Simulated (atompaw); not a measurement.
# Building the PAW (atompaw) potential for californium (Cf) (PBE, scalar-relativistic).

californium (Cf), PAW, made with atompaw 4.2.0.5 (PBE, scalar-relativistic). Core [Xe] 4f14 5d10, reference 5f10 6s2 6p6 6d0 7s1.5 7p0 (charge +0.5). Waves: 6s (bound): rc 1.85 bohr; 7s (bound): rc 3.00 bohr; 6p (bound): rc 3.00 bohr; 7p (bound, empty): rc 3.00 bohr; 6d (bound, empty): rc 3.00 bohr; 6d channel at 1.55 Ry: rc 3.00 bohr; 5f (bound): rc 1.40 bohr; 5f channel at 0.25 Ry: rc 1.40 bohr. Local part: ultrasoft scheme with l = 4 at -0.5 Ry, radius 2.40 bohr. Core correction: smooth core density matched at 1.65 bohr. Augmentation charge: sinc compensation charge, radius 2.85 bohr; PAW radius 3.00 bohr; waves and projectors: modrrkj vanderbiltortho.

All-electron outer shells of the reference configuration (PBE, scalar-relativistic, ld1.x):

```
shell  level (eV)  outermost node (bohr)  outermost maximum (bohr)
   5p     -265.35                   0.37                      0.63
   5d     -129.59                   0.39                      0.71
   6s      -59.48                   0.69                      1.18
   6p      -27.32                   0.79                      1.44
   5f       -7.23                   0.38                      0.87
   7s       -6.57                   1.56                      3.21
   6d       -3.45                   0.94                      2.32
   7p       -2.88                   2.03                      4.66
```

Question: Estimate the cutoffs (Ry, on a coarse ladder) from which the occupation-weighted sum of valence levels, in a spherical-Bessel basis at the reference potential, stays within 10 and 1 mRy of its value at 400 Ry.

Answer: 70 Ry and 160 Ry.

Question: What does a ghost test show?

Answer: Ghost state, extra bound levels that the all-electron valence spectrum of the same l lacks: p at -33.8 eV. A true bound ghost makes a file unfit for plane-wave use.

Question: Is the overlap operator S = 1 + Σ q|β⟩⟨β| positive definite (Bessel basis up to 400 Ry)?

Answer: Barely: its lowest eigenvalue is 0.006 (f channel).

Question: Which valence shell sets the plane-wave cutoff?

Answer: 5f: its level needs 70 Ry to come within 1 mRy, against 15 Ry for 6s.

Time and hardware: the atompaw run behind this took 14 s of wall time on one thread (processor not recorded).
